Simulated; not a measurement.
C₃H₁₀AlN (`C[CH](C)[AlH][NH2]`), relaxed with RKS PBE-D4/def2-SVP from a rough embedded geometry. The force threshold is 0.03 eV/Å; the program also tests the step.

Charge 0, multiplicity 1.

Start:

```xyz
15

C    -0.900    1.076   -0.645
C    -0.292    0.426    0.578
C    -1.346   -0.428    1.225
Al    1.317   -0.729    0.191
N     1.913   -0.835   -1.692
H    -1.158    0.347   -1.410
H    -1.718    1.733   -0.383
H    -0.058    1.726   -1.098
H     0.040    1.245    1.324
H    -1.714   -1.222    0.586
H    -0.959   -0.873    2.183
H    -2.235    0.198    1.566
H     2.145   -1.445    1.247
H     2.794   -1.364   -1.685
H     2.171    0.145   -1.987
```

```tsv
step	energy (eV)	largest force (eV/Å)	largest move (Å)
1	-11345.4720	2.736	0.000
2	-11345.9688	1.474	0.194
3	-11346.1124	1.913	0.191
4	-11346.2607	0.287	0.200
5	-11346.2644	0.767	0.112
6	-11346.2838	0.073	0.061
7	-11346.2848	0.024	0.017
```

End:

```xyz
15

C    -0.803    1.118   -0.674
C    -0.263    0.406    0.577
C    -1.353   -0.431    1.274
Al    1.361   -0.683    0.217
N     2.085   -0.650   -1.419
H    -1.130    0.393   -1.451
H    -1.688    1.754   -0.440
H    -0.044    1.778   -1.144
H     0.072    1.187    1.302
H    -1.742   -1.237    0.613
H    -0.984   -0.921    2.200
H    -2.230    0.192    1.561
H     2.072   -1.623    1.303
H     2.911   -1.179   -1.708
H     1.735   -0.104   -2.211
```

Run time 21 s (2 threads of an AMD EPYC 7R13 on a shared host); peak host memory 0.47 GiB.
